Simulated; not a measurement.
Reactions of C₃H₅Al (`C#[C][AlH][CH3]`).

Isolated molecules relaxed with PBE0-D4/def2-TZVP; ΔE leaves out vibrations. CBS: MP2 limit from def2 TZ/QZ plus the TZ coupled-cluster correction, frozen cores. Small cases extrapolate CCSD(T) itself. Functionals use def2-TZVPP. No spin–orbit coupling; open shells (•) take unrestricted orbitals. def2 core potentials past Kr. For Sn outer-core shells are correlated without core-valence functions, so the limit isn't a true one: a few kJ/mol of doubt a bond, and 10 to 20 or more in all where bonds break to atoms. One conformer a species, not always the lowest.

| reaction | CCSD(T)/CBS(def2) (kcal/mol) |
| --- | --- |
| `C#[C][AlH][CH3]` + `C#CN` → `C#[C][Al]([CH3])[C]#C` + NH₃ | -31.7 |
| `C#[C][AlH][CH3]` + `N=CO` → `C#C/N=C/O` + `[CH3][AlH2]` | 29.1 |
| `C#[C][AlH][CH3]` + `[SnH4]` → `[CH3][AlH][SnH3]` + acetylene | ? |
| `C#[C][AlH][CH3]` + `C[SiH2]O` → `[CH3][AlH][O][SiH2]C` + acetylene | -24.2 |
| `C#[C][AlH][CH3]` → `C#[C][Al][CH3]`• + H• | 89.4 |
| `C#[C][AlH][CH3]` → `C=[C]1[CH2][AlH]1` | 32.0 |
| `C#[C][AlH][CH3]` + H–F → `C#[C][AlH][F]` + CH₄ | -45.9 |
| `C#[C][AlH][CH3]` + `BO` → `B[O][AlH][CH3]` + acetylene | -18.3 |
| `C#[C][AlH][CH3]` → `[CH3][Al]1[CH]=[CH]1` | ? |
| `C#[C][AlH][CH3]` + `[OH][Al]([OH])[OH]` → `C[O][Al]([OH])[OH]` + `C#[C][AlH2]` | ? |

Q: Fill in the missing values. (Estimate.)

A: The calculation gave: `C#[C][AlH][CH3]` + `[SnH4]` → `[CH3][AlH][SnH3]` + acetylene: +4.3 kcal/mol; `C#[C][AlH][CH3]` → `[CH3][Al]1[CH]=[CH]1`: +10.8 kcal/mol; `C#[C][AlH][CH3]` + `[OH][Al]([OH])[OH]` → `C[O][Al]([OH])[OH]` + `C#[C][AlH2]`: +26.3 kcal/mol.

Largest T1 diagnostic: 0.015, for `C#C/N=C/O`.

Extrapolated directly: `C#[C][AlH][CH3]` → `C#[C][Al][CH3]`• + H•.

Wall times of runs on species here (2 to 14 atoms): PBE0-D4/def2-TZVPP single point (23 runs), 0.15 to 7 s each; PBE0-D4/def2-TZVP vibrational analysis (22 runs), 1.2 s to 3.5 min each. They ran on 2 to 4 threads of various AMD EPYC, Arm Neoverse and Intel Xeon processors (where recorded). Some hosts were shared with other jobs. The program was a development build.
